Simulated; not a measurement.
Species: the meitnerium ion Mt2+. Configuration: [Rn] 5f14 6d(3/2: 3, 5/2: 2) 7s2 (not the ground configuration).

All-electron calculation, Dirac Kohn-Sham, BLYP, spin-unpolarised, spherical densities, finite nucleus; Fermi nuclear charge, rms radius 6.02 fm (estimated from 0.836 A^(1/3) + 0.57 fm). Program: a radial shooting solver on a logarithmic mesh with Libxc functionals.

Energy parts (eV):
part                       energy
total                 -1195965.98
kinetic                1657120.26
electron-nucleus      -3263436.34
Hartree                 428472.68
exchange-correlation    -18122.58

Orbitals (lengths in bohr, moments of r in powers of bohr; r(max) is where P^2 peaks):
| orbital | occ. | eigenvalue (eV) | r(max) |
|---|---|---|---|
| 1s1/2 | 2 | -177815.9 | 0.005677 |
| 2s1/2 | 2 | -35661.19 | 0.03651 |
| 2p1/2 | 2 | -34708.88 | 0.02424 |
| 2p3/2 | 4 | -25411.02 | 0.03572 |
| 3s1/2 | 2 | -9489.146 | 0.1047 |
| 3p1/2 | 2 | -9025.042 | 0.09545 |
| 3p3/2 | 4 | -6791.609 | 0.1178 |
| 3d3/2 | 4 | -6060.880 | 0.08922 |
| 3d5/2 | 6 | -5665.998 | 0.09475 |
| 4s1/2 | 2 | -2676.424 | 0.2319 |
| 4p1/2 | 2 | -2451.199 | 0.2262 |
| 4p3/2 | 4 | -1822.194 | 0.2673 |
| 4d3/2 | 4 | -1469.951 | 0.2533 |
| 4d5/2 | 6 | -1365.404 | 0.2641 |
| 4f5/2 | 6 | -902.2342 | 0.2168 |
| 4f7/2 | 8 | -871.8411 | 0.2214 |
| 5s1/2 | 2 | -685.5147 | 0.4639 |
| 5p1/2 | 2 | -586.5440 | 0.4691 |
| 5p3/2 | 4 | -410.6816 | 0.5476 |
| 5d3/2 | 4 | -266.1906 | 0.5689 |
| 5d5/2 | 6 | -240.9176 | 0.5917 |
| 5f5/2 | 6 | -73.3817 | 0.6492 |
| 5f7/2 | 8 | -68.4588 | 0.6626 |
| 6s1/2 | 2 | -132.4820 | 0.9345 |
| 6p1/2 | 2 | -98.5463 | 0.9876 |
| 6p3/2 | 4 | -64.7073 | 1.186 |
| 6d3/2 | 3 | -26.9811 | 1.454 |
| 6d5/2 | 2 | -24.3472 | 1.539 |
| 7s1/2 | 2 | -25.3968 | 2.157 |

The highest occupied level is 6d5/2 at -24.347 eV. Summed over all electrons, <r^2> = 63.65 bohr^2, which gives a Langevin (diamagnetic) susceptibility term of -50.4 x 10^-6 cm^3/mol. The density falls to 0.001 e/bohr^3 at r = 4.02 bohr.

Run time: the run behind this took 0.23 s (wall time) on one thread (processor not recorded).
